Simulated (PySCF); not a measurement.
CrCp(SiH3)(CO)3, C8H8CrO3Si (singlet state).
Bonds: Cr1–C2, Cr1–C3, Cr1–C4, Cr1–C5, Cr1–C6, Cr1–Si12, Cr1–C16, Cr1–C18, Cr1–C20, C2–C3, C2–C6, C3–C4, C4–C5, C5–C6, C16–O17, C18–O19, C20–O21. Hydrogens: H7 on C2; H8 on C3; H9 on C4; H10 on C5; H11 on C6; H13, H14, H15 on Si12.

Probes without a nucleus sit at each ring's centroid and 1 Å off its mean plane on both sides; NICS is minus the shielding there, NICSzz its component along the normal. Level: GIAO B3LYP/pcSseg-1 (pcSseg-2 on Cr) (PySCF, non-relativistic, gas phase) on the PBE0-D3(BJ)/def2-SVP geometry, one conformer.

Ring bond lengths (Å): C2–C3 1.427, C3–C4 1.419, C4–C5 1.423, C5–C6 1.422, C6–C2 1.418.

Give the NICS values of each ring in ppm.

```json
{"ring": "C2–C3–C4–C5–C6", "type": "5-membered carbocycle", "NICS(0)": "-30.1", "NICS(1), two faces": "-14.2 / -66.9", "NICS(1)zz, two faces": "-30.8 / 22.1", "rms pucker (Å)": "0.00", "centre to ring atoms, mean (Å)": "1.21"}
```

What do they say, and how far can they be read as aromaticity?

- C2–C3–C4–C5–C6: mean NICS(1)zz -4.3 ppm, shielded. C2, C3, C4, C5, C6 have four or more neighbours, and the NICS criterion for π rings isn't applied. Cr1, outside the ring, lies only 0.80 Å from a NICS(1) probe, which then mostly feels that atom. The two faces differ by 52.9 ppm, so no symmetry operation interchanges them. NICS(0) lies 10 ppm above the mean NICS(1).

What field does 9.4 T along the ring normal induce along that normal at the second NICS(1) probe listed for ring C2–C3–C4–C5–C6, 1 Å off the ring?

NICSzz × B0 = 22.1 ppm × 9.4 T = 208 μT, along the applied field.

What are the shieldings of the ring atoms and their hydrogens in the same run (means over atoms taken as equivalent)?

```json
{"atoms": "C2 (×5)", "environment": "carbon bonded to 2 C, Cr and H", "σ isotropic (ppm)": "87.1", "principal values of the symmetric part, first atom (ppm)": "32.3, 81.5, 156.7"}
{"atoms": "H7 (×5)", "environment": "hydrogen on carbon", "σ isotropic (ppm)": "27.03", "principal values of the symmetric part, first atom (ppm)": "22.9, 23.8, 33.8"}
```

How do the values depend on the level or the medium?

| level | NICS(0), C2–C3–C4–C5–C6 | mean NICS(1)zz, C2–C3–C4–C5–C6 |
| --- | --- | --- |
| B3LYP/pcSseg-1 (pcSseg-2 on Cr), gas | -30.1 | -4.3 |
| PBE/pcSseg-1 (pcSseg-2 on Cr), gas | -28.7 | -14.5 |
| PBE0/pcSseg-1 (pcSseg-2 on Cr), gas | -30.7 | -5.6 |

The geometry is the same throughout.

Wall time of the runs with 21 atoms in the input: B3LYP/pcSseg-1 Cr:pcSseg-2 NMR shielding, 80 s; PBE0/pcSseg-1 Cr:pcSseg-2 NMR shielding, 1.8 min; PBE/pcSseg-1 Cr:pcSseg-2 NMR shielding, 2.4 min. They ran on 2 threads of Intel Xeon Platinum 8124M. The times give a sense of scale, and aren't a controlled comparison. The hosts were shared with other jobs, which can slow a run.
